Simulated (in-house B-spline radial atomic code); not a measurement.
Ionisation energies along the 56-electron series, configuration 1s2 2s2 2p6 3s2 3p6 3d10 4s2 4p6 4d10 4f5/2(6) 4f7/2(4), as differences of self-consistent energies. Dirac energy differences include first-order Breit, QED and recoil terms. NIST's values go from ground level to ground level; the uncertainty of those that are theory runs from under 0.1 % in few-electron ions to several per cent in heavy many-electron ones. Computed with a radial B-spline atomic code at the basis-set limit: Dirac-Hartree-Fock, jj configuration that fills j = l - 1/2 first, finite nuclei.

For ions that NIST doesn't list, the configuration is carried over from the isoelectronic series.

A number in brackets counts the electrons of a j subshell.

```tsv
ion	configuration after	ionisation energy (eV)	IE/(q+1)² (eV)	-ε less Coulomb ΔSCF (eV)	Breit and QED recoil part (eV)	tabulated value (eV)	computed minus tabulated (eV)
U36+	[Kr] 4d10 4f5/2(6) 4f7/2(3)	1548.8	1.1314	3.4984	-0.0027828	1520	28.8
Np37+	[Kr] 4d10 4f5/2(6) 4f7/2(3)	1625.8	1.1259	3.503	-0.02529	1590	35.8
Pu38+	[Kr] 4d10 4f5/2(6) 4f7/2(3)	1704.4	1.1206	3.5072	-0.049598	1660	44.4
Am39+	[Kr] 4d10 4f5/2(6) 4f7/2(3)	1784.8	1.1155	3.5112	-0.075627	1730	54.8
Cm40+	[Kr] 4d10 4f5/2(6) 4f7/2(3)	1866.8	1.1105	3.5148	-0.1034	1810	56.8
Bk41+	[Kr] 4d10 4f5/2(6) 4f7/2(3)	1950.6	1.1058	3.5182	-0.13305	1890	60.6
Cf42+	[Kr] 4d10 4f5/2(6) 4f7/2(3)	2036.0	1.1011	3.5213	-0.16458	1960	76.0
Es43+	[Kr] 4d10 4f5/2(6) 4f7/2(3)	2123.1	1.0967	3.5241	-0.19801	2040	83.1
Fm44+	[Kr] 4d10 4f5/2(6) 4f7/2(3)	?	?	?	?	?	?
Md45+	[Kr] 4d10 4f5/2(6) 4f7/2(3)	?	?	?	?	?	?
No46+	[Kr] 4d10 4f5/2(6) 4f7/2(3)	2394.7	1.084	3.5311	-0.31022	2290	104.7
Lr47+	[Kr] 4d10 4f5/2(6) 4f7/2(3)	2488.5	1.0801	3.5329	-0.35173	2380	108.5
Rf48+	[Kr] 4d10 4f5/2(6) 4f7/2(3)	2584.1	1.0763	3.5345	-0.39535	-	-
Db49+	[Kr] 4d10 4f5/2(6) 4f7/2(3)	?	?	?	?	-	-
Sg50+	[Kr] 4d10 4f5/2(6) 4f7/2(3)	2780.3	1.0689	3.537	-0.48915	-	-
Bh51+	[Kr] 4d10 4f5/2(6) 4f7/2(3)	2880.9	1.0654	3.5379	-0.53941	-	-
```

Fill in the row of Fm44+.

ionisation energy (eV): 2212.0; IE/(q+1)² (eV): 1.0923; -ε less Coulomb ΔSCF (eV): 3.5267; Breit and QED recoil part (eV): -0.23341; tabulated value (eV): 2120; computed minus tabulated (eV): 92.0.

Fill in the row of Md45+.

ionisation energy (eV): 2302.5; IE/(q+1)² (eV): 1.0881; -ε less Coulomb ΔSCF (eV): 3.529; Breit and QED recoil part (eV): -0.2708; tabulated value (eV): 2200; computed minus tabulated (eV): 102.5.

Fill in the row of Db49+.

ionisation energy (eV): 2681.3; IE/(q+1)² (eV): 1.0725; -ε less Coulomb ΔSCF (eV): 3.5359; Breit and QED recoil part (eV): -0.44115.

Cost: 32 timed runs behind this took 0.5 to 2 s of wall time each (median 0.84 s), on one thread (processor not recorded).
